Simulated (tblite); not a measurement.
All values are computed: GFN2-xTB (tblite) harmonic vibrations without scaling, gas phase. Errors from tens to a few hundred cm⁻¹ against measured bands are possible. One conformer each. Open shells enter through the occupations alone, without spin polarisation, and single modes of such species can be off by tens of per cent. Thermal functions are those of the rigid rotor and harmonic oscillator, without mixing of conformers.

**Question.** Order these by their zero-point energy, highest first (kcal/mol).
A. `CC1=CC[P@](=O)(CC#N)C1`
B. `CC(=O)/C=[C]\OC(C)=S` [radical]
C. `CO[C]1C=C(F)OC1` [radical]
D. `CC[C@@]12CCC[C@@H]1O2`
E. `CCC=O`
F. `C=CC1=PC=C(N(C)C)O1`
G. `C1=C(Cl)[C+]([C@@H](C1)C)CF`

**Answer.** D (110.5), F (97.7), A (96.4), G (86.5), B (70.9), C (63.2), E (51.8).

```json
{"SMILES": "CC[C@@]12CCC[C@@H]1O2", "atoms": "20", "mass (u)": "112.09", "symmetry number": "1", "modes under 300 cm⁻¹": "5", "ZPE (kcal/mol)": "110.5", "S translation (cal/(mol K))": "40.1", "S rotation": "28.0", "S vibration": "18.9", "S spin": "0.0", "S": "87.0", "Cp": "32.0"}
{"SMILES": "C=Cc1oc(N(C)C)cp1", "atoms": "20", "mass (u)": "155.05", "symmetry number": "1", "modes under 300 cm⁻¹": "9", "ZPE (kcal/mol)": "97.7", "S translation (cal/(mol K))": "41.1", "S rotation": "30.2", "S vibration": "32.5", "S spin": "0.0", "S": "103.8", "Cp": "41.9"}
{"SMILES": "CC1=CC[P@](=O)(CC#N)C1", "atoms": "20", "mass (u)": "155.05", "symmetry number": "1", "modes under 300 cm⁻¹": "8", "ZPE (kcal/mol)": "96.4", "S translation (cal/(mol K))": "41.1", "S rotation": "29.8", "S vibration": "33.3", "S spin": "0.0", "S": "104.1", "Cp": "42.7"}
{"SMILES": "C[C@@H]1CC=C(Cl)[C+]1CF", "atoms": "18", "mass (u)": "147.04", "symmetry number": "1", "modes under 300 cm⁻¹": "7", "ZPE (kcal/mol)": "86.5", "S translation (cal/(mol K))": "40.9", "S rotation": "29.7", "S vibration": "24.9", "S spin": "0.0", "S": "95.5", "Cp": "36.5"}
{"SMILES": "CC(=O)/C=[C]\\OC(C)=S", "atoms": "16", "mass (u)": "143.02", "symmetry number": "1", "modes under 300 cm⁻¹": "8", "ZPE (kcal/mol)": "70.9", "S translation (cal/(mol K))": "40.8", "S rotation": "29.9", "S vibration": "34.5", "S spin": "1.4", "S": "106.6", "Cp": "38.2"}
{"SMILES": "CO[C]1C=C(F)OC1", "atoms": "14", "mass (u)": "117.04", "symmetry number": "1", "modes under 300 cm⁻¹": "5", "ZPE (kcal/mol)": "63.2", "S translation (cal/(mol K))": "40.2", "S rotation": "28.3", "S vibration": "19.1", "S spin": "1.4", "S": "88.9", "Cp": "30.1"}
{"SMILES": "CCC=O", "atoms": "10", "mass (u)": "58.04", "symmetry number": "1", "modes under 300 cm⁻¹": "3", "ZPE (kcal/mol)": "51.8", "S translation (cal/(mol K))": "38.1", "S rotation": "24.0", "S vibration": "8.6", "S spin": "0.0", "S": "70.8", "Cp": "18.0"}
```

Entropies and Cp are for 298.15 K and 1 bar.

Run times: 4 of the runs behind this (GFN2-xTB harmonic vibrations; inputs of 14 to 20 atoms) took 0.81 to 3.4 s of wall time each, on one thread of Intel Xeon at 2.5 GHz or Intel Xeon at 2.7 GHz. The hosts were shared with other jobs.
